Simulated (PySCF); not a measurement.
Telling isomers of C7H14 apart by NMR

[PySCF 2.14.0 with density-fitted response routines: shieldings: GIAO PBE0/pcSseg-1; coordinates at the GFN2-xTB level; isolated molecule; averaged over atoms made equivalent by symmetry, fast rotation or ring inversion; one conformer; no relativistic terms]

Shifts are taken against calculated references (same method and geometry level): TMS for $^{1}$H, $^{13}$C. Where no couplings were computed, multiplicities follow the n + 1 count of equivalent neighbours, and m marks all less simple cases (inequivalent or close neighbours, rings, F or P nearby). Shifts are as computed. Against solution values, carbons near 30 ppm lie about +3 ppm off and those near 130 ppm about +5 ppm (rms about the fit 2.1 ppm; single classes can miss by 10 ppm). Of 1328 compounds with measured shifts, 309 miss one by over three times the rms of a fit or turn the order of signals round; such compounds aren't used in these exercises. Signals without a measured value on file couldn't be tested in this way; 1H shifts scatter by 0.2 ppm about their fit, and single ones miss by 0.5 ppm.

(1) Tabulate the signals of `C=C(C)C(C)(C)C`, `CCC(C)=C(C)C`, `C/C=C(/C)C(C)C` and their relative energies.

(2) What is the quickest way to tell CCC(C)=C(C)C from C/C=C(/C)C(C)C?

(3) What is the quickest way to tell C=C(C)C(C)(C)C from CCC(C)=C(C)C?

(4) What is the quickest way to tell C=C(C)C(C)(C)C from C/C=C(/C)C(C)C?

Results:

(1) 
```json
{"SMILES": "C=C(C)C(C)(C)C", "carbon types": "2×C 1×CH2 4×CH3", "δC": "163.5, 114.0, 37.9, 31.1, 23.2", "δH": "5.09 (m, 1H), 5.00 (m, 1H), 1.92 (s, 3H), 1.11 (s, 9H)", "E rel. (kcal/mol)": "1.4"}
{"SMILES": "CCC(C)=C(C)C", "carbon types": "2×C 1×CH2 4×CH3", "δC": "138.3, 131.9, 33.3, 23.1, 22.6, 22.2, 16.0", "δH": "2.14 (q, 2H), 1.82 (s, 3H), 1.73 (s, 3H), 1.66 (s, 3H), 0.95 (t, 3H)", "E rel. (kcal/mol)": "0.0"}
{"SMILES": "C/C=C(/C)C(C)C", "carbon types": "1×C 2×CH 4×CH3", "δC": "151.8, 124.4, 32.7, 22.0, 20.9, 14.3", "δH": "5.56 (q, 1H), 2.64 (sept, 1H), 1.74 (d, 3H), 1.70 (s, 3H), 1.00 (d, 6H)", "E rel. (kcal/mol)": "0.3"}
```

Energies are electronic energies at PBE0/pcSseg-1 on these geometries, without zero-point or thermal terms, each for the one conformer computed, which needn't be the lowest.

(2) Count the carbon signals: 7 against 6. The first has an allylic sp3 CH2 at 33.3 ppm, the second an alkene CH at 124.4 ppm. Their most deshielded carbons lie at 138.3 and 151.8 ppm. In the proton spectra the most deshielded non-exchanging signals are 2.14 (q, 2H) and 5.56 (q, 1H).

(3) Count the carbon signals: 5 against 7. The first has a terminal =CH2 carbon at 114.0 ppm, the second an allylic sp3 CH2 at 33.3 ppm. Their most deshielded carbons lie at 163.5 and 138.3 ppm. In the proton spectra the most deshielded non-exchanging signals are 5.09 (m, 1H) and 2.14 (q, 2H).

(4) Count the carbon signals: 5 against 6. The first has a terminal =CH2 carbon at 114.0 ppm, the second an alkene CH at 124.4 ppm. Their most deshielded carbons lie at 163.5 and 151.8 ppm. In the proton spectra the most deshielded non-exchanging signals are 5.09 (m, 1H) and 5.56 (q, 1H).

Timing: 3 timed runs behind this (PBE0/pcSseg-1 NMR shielding; inputs of 21 atoms) took 23 to 41 s of wall time each, on one thread of Arm Neoverse V2 or Intel Xeon Platinum 8488C. The hosts were shared, so the times are rough.
